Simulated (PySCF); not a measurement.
H2Te, charge +1, doublet, geometry from GFN2-xTB (a state made from the parent by changing its charge; the spin is typed, not shown lowest) (core potentials on Te); HF/def2-SV(P) (PySCF).

Starting point, a job that works:

Here is a job for PySCF.
```python
from pyscf import gto, scf

mol = gto.M(
    atom='''
Te   -0.000255    0.042238    0.001969
H    -1.179316   -1.104190   -0.076256
H     1.192593   -1.092189   -0.026112
''',
    basis='def2-sv(p)',
    ecp={'Te': 'def2-sv(p)'},
    charge=1,
    spin=1,
    verbose=4,
)

mf = scf.UHF(mol)
mf.kernel()
```

It converges to -267.83670 Eh.

Edit:
```diff
     spin=1,
+    max_memory=4,
 )
```

Task: What does the program do after this edit?

Result: max_memory was typed in GB, but PySCF reads MB. The program accepts it and gives the same energy as the correct input, -267.83670 Eh, so here the slip does no harm.

Edit:
```diff
-mf = scf.UHF(mol)
+mf = scf.RHF(mol)
 mf.kernel()
```

Task: What happens when this is run?

Result: A restricted method was typed for an open shell. The run ends without an error, but with the result of another method (restricted open-shell): -267.83272 Eh against -267.83670 Eh for the correct input (2.50 kcal/mol). Signs: <S^2> 0.75 in place of 0.76.

Edit:
```diff
 mf = scf.UHF(mol)
+mf.max_cycle = 4
 mf.kernel()
```

Task: What does the program do after this edit?

Result: max_cycle is too small for the SCF. The run doesn't converge: `SCF not converged.`.

Edit:
```diff
     atom='''
-Te   -0.000255    0.042238    0.001969
-H    -1.179316   -1.104190   -0.076256
-H     1.192593   -1.092189   -0.026112
+Te   -0.00025533    0.04223806    0.00196862
+H    -1,17931590   -1.10419009   -0.07625629
+H     1.19259301   -1.09218903   -0.02611171
 ''',
```

Task: What does the program do after this edit?

Result: A coordinate of atom 2 has a decimal comma. PySCF takes the comma as a separator and, without an input error, puts that H at (-1, 17931590, -1.104) Å, far from the rest of the molecule. On this geometry the run doesn't converge: `SCF not converged.`.
